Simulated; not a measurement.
Reaction (redistribution): `O=C=[N][Hf]([OH])([OH])[F]` + `[F][In]([F])[Cl]` → `[OH][Hf]([OH])([F])[Cl]` + `O=C=[N][In]([F])[F]`

Isolated molecules relaxed with PBE0-D4/def2-TZVP; ΔE leaves out vibrations. CBS: MP2 limit from def2 TZ/QZ plus the TZ coupled-cluster correction, frozen cores. Elements past krypton have def2 core potentials. For Hf, In outer-core shells are correlated without core-valence functions, which leaves a few kJ/mol of doubt a bond. Each species was taken in one conformer, which may not be the lowest.

```json
{"level": "MP2/def2-TZVPP", "ΔE (kJ/mol)": "24.3"}
{"level": "CCSD/CBS(def2)", "ΔE (kJ/mol)": "26.7"}
```

Problem. What does CCSD(T)/CBS give? (Estimate.)

Solution. The program gave: +25.3 kJ/mol. The listed levels differ from it by -1.0, 1.4 kJ/mol.

Largest T1 diagnostic among the species: 0.018.

In def2-TZVPP, CCSD(T) changes the Hartree–Fock value by −6.7 kJ/mol (the triples alone add −1.5 kJ/mol) and MP2 changes it by −8.2 kJ/mol.

CCSD(T)/CBS has its own doubt, a few kJ/mol and more with outer-core shells, so smaller differences from it don't rank the levels.

Wall times of runs on species here (4 to 9 atoms): PBE0-D4/def2-TZVPP single point (4 runs), 1.9 to 8 s each; PBE0-D4/def2-TZVP vibrational analysis (3 runs), 45 to 84 s each. They ran on 2 to 4 threads of AMD EPYC 7R13 or Arm Neoverse V1 (where recorded). Some hosts were shared with other jobs. The program was a development build.
